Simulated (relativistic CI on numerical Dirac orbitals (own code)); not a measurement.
Method of calculation: Dirac-Coulomb-Breit CI, orbitals from a KLI potential per configuration, model QED, unscaled Slater integrals (own radial code, finite nucleus).

The strongest absorption lines from the ground level of an ion, among the configurations computed and to levels below about 13500 eV (vacuum wavelength in Å, gf): 1.2194 (0.28), 1.4315 (0.067), 1.6673 (1.6), 1.7174 (0.17), 2.1663 (0.63), 3.6245 (1), 12.040 (0.58), 28.560 (0.016).

Problem. Which ion is it?
A. Cm78+
B. Cn96+
C. Rf86+
D. Cn94+

Solution. D. Cn94+ has 18 electrons and the ground level 3s²3p⁶ ¹S0; the strongest line goes to 3s²3p⁵4d ¹P°1. The pattern of lines fixes the number of electrons, and along that sequence the line energies rise steadily with the charge (about as its square where n changes within one kind of shell, about linearly where n is kept but much faster in heavy ions where fine structure, which grows about as Z⁴, sets the gap, and irregularly where shells cross), which fixes Z. Configurations outside the model, such as inner-shell arrays, can give stronger lines. At this charge energies of transitions that change n are usually good to better than 1 %, and those within a shell (Δn = 0) to a few per cent.

LS names give the leading component of a level, which can be under half, so a name can repeat, a term be missing and a line seem to break the LS rules.

The calculation behind this needed 1.6 s of wall time on one thread of Arm Neoverse V2. The host was shared with other jobs, which can slow a run.
